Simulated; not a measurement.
C₂H₇AlO₂ (`CC(O)[O][AlH2]`). Total charge 0; spin multiplicity 1.

```tsv
atom	x (Å)	y (Å)	z (Å)
C1	0.293	-1.564	-0.748
C2	0.597	-0.297	0.009
O3	0.177	-0.492	1.341
O4	-0.056	0.783	-0.577
Al5	-1.033	1.982	0.119
H6	-0.776	-1.778	-0.681
H7	0.848	-2.403	-0.327
H8	0.563	-1.441	-1.797
H9	1.678	-0.093	-0.007
H10	0.567	0.192	1.894
H11	-0.849	2.381	1.642
H12	-2.009	2.730	-0.868
```

Task: List the harmonic frequencies (cm⁻¹, unscaled) at PBE0-D4/def2-TZVP. (Estimate.)

Result: the program gave: 63, 80, 185, 237, 354, 373, 457, 543, 607, 644, 711, 800, 906, 992, 1081, 1139, 1189, 1281, 1375, 1388, 1451, 1475, 1477, 1925, 1963, 2994, 3065, 3147, 3158, 3850.

Task: Is this a minimum?

Result: Yes, all 30 modes are real.

Task: Give the ideal-gas thermochemistry at 298.15 K and 1 bar (rigid rotor, harmonic oscillator; point group C1, symmetry number 1).

Result: Zero-point energy 232.7 kJ/mol; H(298) − E = 254.5 kJ/mol; entropy 349.8 J/(mol·K), of which translation 165.0, rotation 110.6, vibration 74.2; G(298) − E = 150.2 kJ/mol. Modes under 100 cm⁻¹ are hindered rotations or soft bends, so the harmonic entropy is rough.

Wall times of runs on this molecule (12 atoms): PBE0-D4/def2-TZVP relaxation, 56 s; PBE0-D4/def2-TZVP vibrational analysis, 3.6 min. They ran on 4 threads of virtual AMD Turin. The hosts were shared with other jobs. The program was a development build.
